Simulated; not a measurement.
Reactions of `BC[S][GeH2][F]`.

Isolated molecules relaxed with PBE0-D4/def2-TZVP; ΔE leaves out vibrations. CBS: MP2 limit from def2 TZ/QZ plus the TZ coupled-cluster correction, frozen cores. This one scheme is used for every species. Functionals use def2-TZVPP. B3LYP here is the variant with VWN-RPA as its local correlation; programs differ in this. For Ge outer-core shells are correlated without core-valence functions, which leaves a few kJ/mol of doubt a bond. Scalar relativity is left out up to krypton. Each species was taken in one conformer, which may not be the lowest.

```
                                                       reaction  B3LYP-D4 (kJ/mol)  HF/CBS(def2) (kJ/mol)  PBE-D4 (kJ/mol)
`BC[S][GeH2][F]` + `OC(F)(F)F` → `[F][GeH2][O]C(F)(F)F` + `BCS`                 16                      2               26
               `BC[S][GeH2][F]` + H₂S → `BCS` + `[F][GeH2][SH]`                  6                      0                5
               `BC[S][GeH2][F]` + HCl → `[F][GeH2][Cl]` + `BCS`                -20                    -37              -16
              `BC[S][GeH2][F]` + NH₃ → `[NH2][GeH2][F]` + `BCS`                 38                     24               42
 `BC[S][GeH2][F]` + `C[SiH2]N` → `BCN[SiH2]C` + `[F][GeH2][SH]`                 25                     24               26
    `BC[S][GeH2][F]` + `O[SiH3]` → `[F][GeH2][O][SiH3]` + `BCS`                  2                    -18               14
```

Q: Give the CCSD(T)/CBS values in the same order. (Best estimate.)

A: the program gave: 18, 7, -16, 36, 31, 2 kJ/mol.

Largest T1 diagnostic: 0.012, for `[F][GeH2][O]C(F)(F)F`.

Wall-clock times of runs on species here (2 to 15 atoms): PBE-D4/def2-TZVPP single point (14 runs), 0.2 to 6 s each; PBE0-D4/def2-TZVP vibrational analysis (11 runs), 1.5 to 96 s each. They ran on 2 to 4 threads of various AMD EPYC and Arm Neoverse processors (where recorded). Some hosts were shared, and the program was a development build.
